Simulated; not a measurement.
Values are calculated unless marked as measured or tabulated.
Question: Code: a radial shooting solver on a logarithmic mesh with Libxc functionals. Model: scalar-relativistic Kohn-Sham, LB94 model potential, spin-polarised, spherical densities, finite nucleus; open shells are filled with parallel spins first (spin-orbit coupling, left out, can overturn this in heavy ions); Fermi nuclear charge, rms radius of each element as measured or else 0.836 A^(1/3) + 0.57 fm. Response by self-consistent Sternheimer equations with the Hartree and adiabatic LDA kernel, the relativistic mass of each level held fixed and spin-orbit coupling left out. For heavy and open-shell atoms this level of theory can miss by tens of per cent. Rank P2+, Sc+, Sg2+, Te+, Ag, C2+, Br+ (NIST ground configurations) by static dipole polarisability, largest first.

Answer: Sc+ 45.54, Ag 33.34, Te+ 21.80, Sg2+ 19.67, Br+ 12.18, P2+ 8.864, C2+ 4.347 bohr^3.

Cost: 7 timed runs behind this needed 0.2 to 5.5 s of wall time each (median 1.1 s), on one thread (processor not recorded).
